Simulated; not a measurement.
Program: an electronic-structure code. Geometries: PBE0-D4/def2-TZVP. ΔE: electronic, gas phase. CCSD(T)/CBS is the MP2 limit (def2-TZVPP, def2-QZVPP) plus CCSD(T) − MP2 in def2-TZVPP, frozen cores. This one scheme is used for every species. DFT in def2-TZVPP. B3LYP here is the variant with VWN-RPA as its local correlation; programs differ in this. Triplets are unrestricted, without spin–orbit coupling. One conformer a species, not always the lowest.

`CC(C)CC(C)C(C)C` → `CC(C)C(C)C(C)C` + `[CH2]` (triplet)  (formal loss of a carbene)

```json
{"level": "PBE0-D4", "ΔE (kJ/mol)": "436.6"}
{"level": "B3LYP-D4", "ΔE (kJ/mol)": "430.5"}
{"level": "PBE-QIDH", "ΔE (kJ/mol)": "435.7"}
{"level": "LC-ωPBE", "ΔE (kJ/mol)": "427.4"}
```

Problem. What does CCSD(T)/CBS give? (Estimate.)

Solution. The program gave: +439.9 kJ/mol. The listed levels differ from it by -3.3, -9.4, -4.2, -12.5 kJ/mol.

Largest T1 diagnostic among the species: 0.011.

Leaving LDA and LC-ωPBE aside and taking each functional with its dispersion term where it has one, the values, not all of them listed here, spread over 37.4 kJ/mol, from r2SCAN0-D4 to ωB97X-V. LDA lies +73.7 kJ/mol from PBE without D4. From r2SCAN to r2SCAN0 (25 % exact exchange), in def2-TZVPP and without D4, ΔE moves by −3.6 kJ/mol.

CCSD(T)/CBS has its own doubt, a few kJ/mol and more with outer-core shells, so smaller differences from it don't rank the levels.

Wall times of runs on species here (3 to 29 atoms): PBE0-D4/def2-TZVP vibrational analysis, 1.9 s on 2 threads; CCSD(T)/def2-TZVPP single point (3 runs), 1 s to 2.1 min each on 2 to 6 threads, plus one NVIDIA H100 GPU for 2 of the runs. The processor was AMD EPYC 7R13 (where recorded). Some hosts and some GPUs were shared with other jobs. The program was a development build.
